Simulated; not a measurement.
Values are calculated unless marked as measured or tabulated.
Cf2+, configuration [Rn] 5f9 7s1 (not the ground configuration).

Level of theory: scalar-relativistic Kohn-Sham, BLYP, spin-polarised, spherical densities, finite nucleus; open shells are filled with parallel spins first (spin-orbit coupling, left out, can overturn this in heavy ions); Fermi nuclear charge, rms radius 5.84 fm (estimated from 0.836 A^(1/3) + 0.57 fm) (a radial shooting solver on a logarithmic mesh with Libxc functionals).

Energy parts (eV):
part                       energy
total                  -895623.99
kinetic                1082650.10
electron-nucleus      -2292268.98
Hartree                 328433.08
exchange-correlation    -14438.20

Orbitals (lengths in bohr, moments of r in powers of bohr; r(max) is where P^2 peaks):
| orbital | occ. | eigenvalue (eV) | <r^2> | r(max) |
|---|---|---|---|---|
| 1s up | 1 | -135517.3 | 0.0002179 | 0.007212 |
| 1s down | 1 | -135517.3 | 0.0002179 | 0.007212 |
| 2s up | 1 | -25990.67 | 0.003227 | 0.04370 |
| 2s down | 1 | -25990.64 | 0.003227 | 0.04370 |
| 2p up | 3 | -21091.12 | 0.002991 | 0.03806 |
| 2p down | 3 | -21091.09 | 0.002991 | 0.03806 |
| 3s up | 1 | -6708.747 | 0.02069 | 0.1242 |
| 3s down | 1 | -6708.071 | 0.02069 | 0.1242 |
| 3p up | 3 | -5368.256 | 0.02278 | 0.1286 |
| 3p down | 3 | -5367.540 | 0.02278 | 0.1286 |
| 3d up | 5 | -4314.164 | 0.01908 | 0.1055 |
| 3d down | 5 | -4313.598 | 0.01908 | 0.1055 |
| 4s up | 1 | -1785.397 | 0.09419 | 0.2757 |
| 4s down | 1 | -1784.956 | 0.09420 | 0.2757 |
| 4p up | 3 | -1348.511 | 0.1119 | 0.2978 |
| 4p down | 3 | -1348.143 | 0.1119 | 0.2978 |
| 4d up | 5 | -947.3063 | 0.1212 | 0.3003 |
| 4d down | 5 | -946.8950 | 0.1211 | 0.3003 |
| 4f up | 7 | -536.4813 | 0.1159 | 0.2576 |
| 4f down | 7 | -535.8307 | 0.1158 | 0.2577 |
| 5s up | 1 | -423.3251 | 0.3885 | 0.5637 |
| 5s down | 1 | -421.2543 | 0.3872 | 0.5631 |
| 5p up | 3 | -284.2971 | 0.4994 | 0.6298 |
| 5p down | 3 | -281.6552 | 0.4975 | 0.6288 |
| 5d up | 5 | -148.5241 | 0.6767 | 0.7039 |
| 5d down | 5 | -145.4509 | 0.6749 | 0.7023 |
| 6s up | 1 | -76.7308 | 1.845 | 1.180 |
| 6s down | 1 | -74.0625 | 1.871 | 1.183 |
| 6p up | 3 | -43.4395 | 2.891 | 1.422 |
| 6p down | 3 | -41.4792 | 2.959 | 1.433 |
| 5f up | 7 | -25.1418 | 1.534 | 0.8652 |
| 5f down | 2 | -22.1808 | 1.611 | 0.8647 |
| 7s up | 1 | -17.5967 | 11.07 | 2.856 |
| 7s down | 0 | -16.7088 | 11.45 | 2.895 |
| 6d up | 0 | -16.0821 | 7.136 | 2.040 |
| 6d down | 0 | -14.9794 | 7.500 | 2.075 |
| 7p up | 0 | -11.5582 | 18.40 | 3.689 |

The highest occupied level is 7s up at -17.597 eV. The spin density at the nucleus is 374.6 e/bohr^3 (1s 1.1, 2s -2.7, 3s -21.2, 4s 20.2, 5s -74.9, 6s 60.7, 7s 391.4). The density falls to 0.001 e/bohr^3 at r = 4.16 bohr.

Time and hardware: the run behind this needed 0.36 s of wall time on one thread (processor not recorded).
